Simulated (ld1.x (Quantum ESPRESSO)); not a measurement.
## Scattering properties, ultrasoft potential for Cl

* Element: chlorine (Cl)
* Generator: ld1.x (Quantum ESPRESSO) 7.5
* Type: ultrasoft
* Functional: revPBE
* Relativity: scalar-relativistic
* Frozen core: [Ne]
* Valence charge: 7
* Reference configuration: 3s2 3p5
* Partial waves: 3s (bound): rcut 1.00, rcutus 1.35 bohr; 3s channel at -0.5 Ry: rcut 1.00, rcutus 1.35 bohr; 3p (bound): rcut 0.95, rcutus 1.25 bohr; 3p channel at 4.2 Ry: rcut 0.95, rcutus 1.25 bohr; 3d channel at 0.05 Ry: rcut 0.80, rcutus 1.00 bohr; 3d channel at 2.25 Ry: rcut 0.80, rcutus 1.00 bohr
* Local potential: all-electron potential smoothed inside 1.30 bohr (lloc = -2)
* Core correction: none
* Augmentation charge: PSQ, radius 0.80 bohr

The phase is arctan(r·u′/u) with u = r·R(r), unwrapped; energies in Ry, scanned from -4 to 5 Ry. A pole is an energy at which the radial function vanishes at the test radius. The pseudo phase is shifted by a multiple of π to meet the all-electron one at the reference energy, and phase errors are pseudo minus all-electron; the curves can meet again beyond the range given. Levels narrower than the energy grid can be missing from the lists of poles.

```
channel  radius (bohr)  reference energy (Ry)  poles, all-electron  poles, pseudo  unbroken range about the reference energy with phases within 0.05 rad  phase error 1 Ry above the reference energy (rad)
      s           1.51                  -1.52                 3.29           3.27                                                        the whole range                                             +0.000
      p           1.51                  -0.63                 4.55           4.55                                                        the whole range                                             -0.000
      d           1.51                   0.05                 none           none                                                        the whole range                                             +0.000
```

Phases in the s channel:

| E (Ry) | all-electron | pseudo |
| --- | --- | --- |
| -4.00 | 0.953 | 0.952 |
| -3.76 | 0.900 | 0.899 |
| -3.52 | 0.835 | 0.835 |
| -3.28 | 0.756 | 0.756 |
| -3.04 | 0.657 | 0.657 |
| -2.80 | 0.534 | 0.534 |
| -2.56 | 0.381 | 0.381 |
| -2.32 | 0.195 | 0.195 |
| -2.08 | -0.019 | -0.019 |
| -1.84 | -0.246 | -0.246 |
| -1.60 | -0.465 | -0.465 |
| -1.36 | -0.657 | -0.657 |
| -1.12 | -0.817 | -0.817 |
| -0.88 | -0.946 | -0.946 |
| -0.64 | -1.050 | -1.050 |
| -0.40 | -1.133 | -1.133 |
| -0.16 | -1.200 | -1.200 |
| 0.08 | -1.256 | -1.256 |
| 0.32 | -1.303 | -1.303 |
| 0.56 | -1.342 | -1.342 |
| 0.80 | -1.376 | -1.376 |
| 1.04 | -1.405 | -1.406 |
| 1.28 | -1.431 | -1.432 |
| 1.52 | -1.454 | -1.455 |
| 1.76 | -1.475 | -1.475 |
| 2.00 | -1.493 | -1.494 |
| 2.24 | -1.510 | -1.511 |
| 2.48 | -1.526 | -1.526 |
| 2.72 | -1.540 | -1.541 |
| 2.96 | -1.554 | -1.554 |
| 3.20 | -1.566 | -1.567 |
| 3.44 | -1.578 | -1.579 |
| 3.68 | -1.589 | -1.590 |
| 3.92 | -1.600 | -1.601 |
| 4.16 | -1.610 | -1.612 |
| 4.40 | -1.620 | -1.622 |
| 4.64 | -1.630 | -1.632 |
| 4.88 | -1.639 | -1.642 |

Time and hardware: the calculation behind this took 1.5 s of wall time on one thread (processor not recorded).
